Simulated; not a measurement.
Total energies of TiBr2(NMe2)2 (C₄H₁₂Br₂N₂Ti) from the program at BHLYP-D4/def2-TZVP, gas phase (1 Eh = 27.2114 eV = 2625.5 kJ/mol). The reference geometry is relaxed at PBE0-D4/def2-SVP.

```xyz
21

Ti    0.101    1.075   -0.564
Br    2.041    2.460   -0.536
Br   -1.775    2.126   -1.621
N    -0.360    0.701    1.180
C    -0.719    1.881    1.932
C    -0.410   -0.527    1.923
H    -1.760    1.822    2.302
H    -0.648    2.784    1.302
H    -0.044    2.027    2.796
H    -0.111   -1.373    1.290
H     0.273   -0.494    2.794
H    -1.428   -0.723    2.312
N     0.469   -0.561   -1.321
C     1.742   -1.105   -1.722
C    -0.672   -1.409   -1.588
H     1.949   -2.056   -1.196
H     2.552   -0.400   -1.493
H     1.761   -1.312   -2.808
H    -1.603   -0.931   -1.243
H    -0.783   -1.604   -2.670
H    -0.575   -2.381   -1.070
```

```
                 state   geometry  energy (Eh)
      charge 0 singlet  reference  -6267.01306
      charge 1 doublet  reference  -6266.70245
     charge -1 doublet  reference  -6267.06926
free Ti atom (triplet)          –   -849.34452
free Br atom (doublet)          –  -2574.10802
 free N atom (quartet)          –    -54.59085
 free C atom (triplet)          –    -37.84774
 free H atom (doublet)          –     -0.49854
```

Problem. Work out the vertical ionisation energy to the doublet.

Solution. E(charge 1 doublet) − E(charge 0 singlet) = -6266.70245 − (-6267.01306) = 0.31061 Eh = 8.45 eV. For comparison, −ε of the highest occupied level is 8.11 eV at this level, 0.34 eV less.

Problem. Work out the vertical electron affinity, to the doublet.

Solution. E(charge 0 singlet) − E(charge -1 doublet) = -6267.01306 − (-6267.06926) = 0.05620 Eh = 1.53 eV. The basis lacks diffuse functions, which makes affinities too small.

Problem. Give the fundamental gap IE − EA, the Mulliken electronegativity (IE + EA)/2 and the hardness (IE − EA)/2.

Solution. From the values in Eh: IE − EA = 0.31061 − 0.05620 = 0.25441 Eh = 6.92 eV; (IE + EA)/2 = 4.99 eV; (IE − EA)/2 = 3.46 eV. The HOMO–LUMO gap of the same run is 7.16 eV, 0.24 eV larger than the fundamental gap.

Problem. What is the binding energy per atom against free atoms?

Solution. Atoms: 1 × (-849.34452) + 2 × (-2574.10802) + 2 × (-54.59085) + 4 × (-37.84774) + 12 × (-0.49854) = -6264.11570 Eh. Binding: -6264.11570 − (-6267.01306) = 2.89736 Eh = 78.84 eV, or 3.75 eV for each of 21 atoms (no zero-point energy, no counterpoise term).

Cost: 3 timed runs behind this (BHLYP-D4/def2-TZVP single point; inputs of 21 atoms) took 36 s to 1.7 min of wall time each, on 4 threads of Arm Neoverse V1. Launch command: `dft run in.yaml --threads 4 --pin off --events-out ev --progress --plain --max-ram 6963MiB`. The hosts were shared with other jobs. The program was a development build.
